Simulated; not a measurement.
The numbers below are computed, except where a source is named.
U62+, 30 electrons, occupied as [Ar] 3d10 4s2.

Code: a radial shooting solver on a logarithmic mesh with Libxc functionals. Model: scalar-relativistic Kohn-Sham, PBE, spin-unpolarised, spherical densities, point nucleus.

Energy parts (eV):
total: -671384.33
kinetic: 805112.91
electron-nucleus: -1572640.99
Hartree: 104910.57
exchange-correlation: -8766.82

Orbitals (lengths in bohr, moments of r in powers of bohr; r(max) is where P^2 peaks; r(90%) holds 90 % of the orbital's charge):
orbital  occ.  eigenvalue (eV)      <r>      <r^2>    r(max)  r(90%)
1s          2        -119973.9  0.01363  0.0002611  0.008111  0.0252
2s          2        -25500.12  0.05715   0.003887   0.04820  0.0892
2p          6        -21819.59  0.05325   0.003474   0.04120  0.0871
3s          2        -9072.246   0.1451    0.02407    0.1353   0.212
3p          6        -8037.917   0.1483    0.02548    0.1376   0.221
3d         10        -7187.923   0.1341    0.02086    0.1119   0.206
4s          2        -4503.310   0.2852    0.09158    0.2833   0.403
4p          0        -4111.331   0.2969    0.09991    0.2961   0.423
5s          0        -2691.023   0.4734     0.2509    0.4934   0.656

The highest occupied level is 4s at -4503.3 eV. Summed over all electrons, <r^2> = 0.6220 bohr^2, which gives a Langevin (diamagnetic) susceptibility term of -0.493 x 10^-6 cm^3/mol.

Cost: the run behind this took 0.11 s on one thread (processor not recorded).
